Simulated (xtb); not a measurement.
xtb input (GFN-FF):

```bash
xtb mol.xyz --gfnff --opt tight --chrg 0 --uhf 0
```
mol.xyz:
```
2

Cu    -0.00000000    -0.00000000    -1.14569503
Cu     0.00000000     0.00000000     1.14569503
```

End of the output:

```
         :::::::::::::::::::::::::::::::::::::::::::::::::::::
         ::                     SUMMARY                     ::
         :::::::::::::::::::::::::::::::::::::::::::::::::::::
         :: total energy              -0.040791139562 Eh    ::
         :: gradient norm              0.000134918995 Eh/a0 ::
         ::.................................................::
         :: bond energy               -0.041087168286 Eh    ::
         :: angle energy               0.000000000000 Eh    ::
         :: torsion energy             0.000000000000 Eh    ::
         :: repulsion energy           0.000759374055 Eh    ::
         :: electrostat energy         0.000000000000 Eh    ::
         :: dispersion energy         -0.000463345331 Eh    ::
         :: HB energy                  0.000000000000 Eh    ::
         :: XB energy                  0.000000000000 Eh    ::
         :: bonded atm energy          0.000000000000 Eh    ::
         :: external energy            0.000000000000 Eh    ::
         :: add. restraining           0.000000000000 Eh    ::
         :: total charge               0.000000000000 e     ::
         :::::::::::::::::::::::::::::::::::::::::::::::::::::

           -------------------------------------------------
          |                Property Printout                |
           -------------------------------------------------

molecular dipole:
                 x           y           z       tot (Debye)
 q only:        0.000       0.000       0.000       0.000
           -------------------------------------------------
          |                Geometry Summary                 |
           -------------------------------------------------

      molecular mass/u    :      127.0920799
   center of mass at/Å    :        0.0000000       0.0000000       0.0000000
  moments of inertia/u·Å² :        0.0000000E+00   0.1754703E+03   0.1754703E+03
rotational constants/cm⁻¹ :             Infinity   0.9607116E-01   0.9607116E-01

 * 1 selected distances

     #   Z          #   Z                                           value/Å
     0   0          0   0                                         0.0000000 (max)

 * 0 distinct bonds (by element types)

   Z      Z             #   av. dist./Å        max./Å        min./Å

optimized geometry written to: xtbopt.xyz

           -------------------------------------------------
          | TOTAL ENERGY               -0.040791139562 Eh   |
          | GRADIENT NORM               0.000134918995 Eh/α |
           -------------------------------------------------
########################################################################
[WARNING] Runtime exception occurred
-1- gfnff_setup: Could not read topology file.
########################################################################

------------------------------------------------------------------------
------------------------------------------------------------------------
 total:
 SCF:
 ANC optimizer:
```
